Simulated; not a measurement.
Isolated molecules relaxed with PBE0-D4/def2-TZVP; ΔE leaves out vibrations. CCSD(T)/CBS is the MP2 limit (def2-TZVPP, def2-QZVPP) plus CCSD(T) − MP2 in def2-TZVPP, frozen cores. Elements past krypton have def2 core potentials. For Sn outer-core shells are correlated without core-valence functions, which leaves a few kJ/mol of doubt a bond. Each species was taken in one conformer, which may not be the lowest.

`[CH3][SnH]([OH])[F]` + `CCOCC` → `CC[O][SnH]([CH3])[F]` + `CCO`  (formal exchange of groups at the Sn–O bond)

```csv
species,CCSD(T)/CBS(def2) energy (Eh)
`[CH3][SnH]([OH])[F]`,-430.11060
`CCOCC`,-233.39238
`CC[O][SnH]([CH3])[F]`,-508.61556
`CCO`,-154.88256
```

(1) Work out ΔE.

Largest T1 diagnostic among the species: 0.013.

Results:

(1) ΔE = (-508.61556) + (-154.88256) − (-430.11060) − (-233.39238) = 0.00486 Eh = +0.13 eV.

Wall times of runs on species here: PBE0-D4/def2-TZVP vibrational analysis (3 runs), 63 s to 1.9 min each. They ran on 2 to 4 threads of Intel Xeon 6975P-C (where recorded). Some shared hosts; development build.
